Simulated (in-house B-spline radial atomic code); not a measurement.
Response and correlation along the 30-electron series, closed shell [Ar] 3d10 4s2; the second-order energy is extrapolated in partial waves. Computed with an all-electron radial atomic-structure program (B-spline basis): relativistic RPA and second-order many-body perturbation theory on Dirac-Hartree-Fock.

| ion | Z | dipole polarisability (bohr³) | quadrupole polarisability (bohr⁵) | ratio of RPA to uncoupled dipole | second order correlation energy (Eh) | C6 of two such ions (Eh bohr⁶) |
| --- | --- | --- | --- | --- | --- | --- |
| Tl51+ | 81 | 0.020262 | 0.00094328 | 1.0831 | -1.8501 | 0.0025803 |
| Pb52+ | 82 | 0.018934 | 0.00084697 | 1.0839 | -1.8541 | 0.0023226 |
| Bi53+ | 83 | 0.017704 | 0.00076122 | 1.0846 | -1.8582 | 0.0020927 |
| Po54+ | 84 | ? | ? | ? | ? | ? |
| At55+ | 85 | 0.01551 | 0.00061652 | 1.0863 | -1.8666 | 0.0017036 |
| Rn56+ | 86 | 0.014535 | 0.0005556 | 1.0873 | -1.8709 | 0.0015393 |
| Fr57+ | 87 | 0.013625 | 0.00050103 | 1.0882 | -1.8752 | 0.0013918 |
| Ra58+ | 88 | 0.012781 | 0.00045217 | 1.0893 | -1.8797 | 0.0012595 |
| Ac59+ | 89 | 0.011994 | 0.00040832 | 1.0903 | -1.8843 | 0.0011405 |
| Th60+ | 90 | ? | ? | ? | ? | ? |
| Pa61+ | 91 | 0.010582 | 0.00033368 | 1.0925 | -1.8937 | 0.00093744 |
| U62+ | 92 | 0.0099513 | 0.00030198 | 1.0938 | -1.8987 | 0.00085096 |
| Np63+ | 93 | 0.0093561 | 0.00027335 | 1.0949 | -1.9036 | 0.00077261 |
| Pu64+ | 94 | ? | ? | ? | ? | ? |
| Am65+ | 95 | 0.0082923 | 0.00022444 | 1.0976 | -1.9142 | 0.00063852 |
| Cm66+ | 96 | 0.0078076 | 0.00020347 | 1.0989 | -1.9194 | 0.00058078 |
| Bk67+ | 97 | 0.0073569 | 0.00018457 | 1.1003 | -1.925 | 0.00052864 |

(1) Fill in the row of Po54+.

(2) Fill in the row of Th60+.

(3) Fill in the row of Pu64+.

(4) How fast does the dipole polarisability fall along the series?

## Answers

(1) dipole polarisability (bohr³): 0.016566; quadrupole polarisability (bohr⁵): 0.00068478; ratio of RPA to uncoupled dipole: 1.0855; second order correlation energy (Eh): -1.8624; C6 of two such ions (Eh bohr⁶): 0.0018873.

(2) dipole polarisability (bohr³): 0.011265; quadrupole polarisability (bohr⁵): 0.00036904; ratio of RPA to uncoupled dipole: 1.0914; second order correlation energy (Eh): -1.889; C6 of two such ions (Eh bohr⁶): 0.0010338.

(3) dipole polarisability (bohr³): 0.0088079; quadrupole polarisability (bohr⁵): 0.00024765; ratio of RPA to uncoupled dipole: 1.0963; second order correlation energy (Eh): -1.9089; C6 of two such ions (Eh bohr⁶): 0.00070225.

(4) From 0.02026 to 0.007357 bohr³; a fit of its logarithm against log Z from Z = 81 to 97 has slope -5.62.

Cost: 17 timed runs behind this needed 3.3 to 11 s of wall time each (median 4.4 s), on one thread (processor not recorded).
